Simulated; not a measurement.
Lv17+, configuration [Hg] 5f14 6p(1/2: 2, 3/2: 3) (not the ground configuration). All-electron calculation, Dirac Kohn-Sham, BLYP, spin-unpolarised, spherical densities, finite nucleus; Fermi nuclear charge, rms radius 6.12 fm (estimated from 0.836 A^(1/3) + 0.57 fm). Program: a radial shooting solver on a logarithmic mesh with Libxc functionals.

Unscreened Slater integrals over Kohn-Sham orbitals (hartree). Large and small components are both included.

integral           value
F0(6p3/2,6p3/2)  0.88963
F2(6p3/2,6p3/2)  0.49123
F0(6p3/2,5f7/2)   1.0361
F2(6p3/2,5f7/2)  0.42105
G2(6p3/2,5f7/2)  0.16749
G4(6p3/2,5f7/2)  0.14362
F0(6p3/2,5f5/2)   1.0406
F2(6p3/2,5f5/2)  0.41525
G2(6p3/2,5f5/2)  0.15815
G4(6p3/2,5f5/2)  0.13701
F0(6p3/2,6p1/2)  0.95595
G2(6p3/2,6p1/2)  0.43112
F0(5f7/2,5f7/2)   1.4248
F2(5f7/2,5f7/2)  0.73496
F4(5f7/2,5f7/2)  0.49536
F6(5f7/2,5f7/2)  0.37063
F0(5f7/2,5f5/2)   1.4392
F2(5f7/2,5f5/2)  0.74135
F4(5f7/2,5f5/2)  0.49950
G2(5f7/2,5f5/2)  0.73844
G4(5f7/2,5f5/2)  0.49785
G6(5f7/2,5f5/2)  0.37252
F0(5f7/2,6p1/2)   1.1773
G4(5f7/2,6p1/2)  0.25311
F0(5f5/2,5f5/2)   1.4542
F2(5f5/2,5f5/2)  0.74867
F4(5f5/2,5f5/2)  0.50451
F0(5f5/2,6p1/2)   1.1841
G2(5f5/2,6p1/2)  0.30985
F0(6p1/2,6p1/2)   1.0536

The run behind this took 0.17 s of wall time on one thread (processor not recorded).
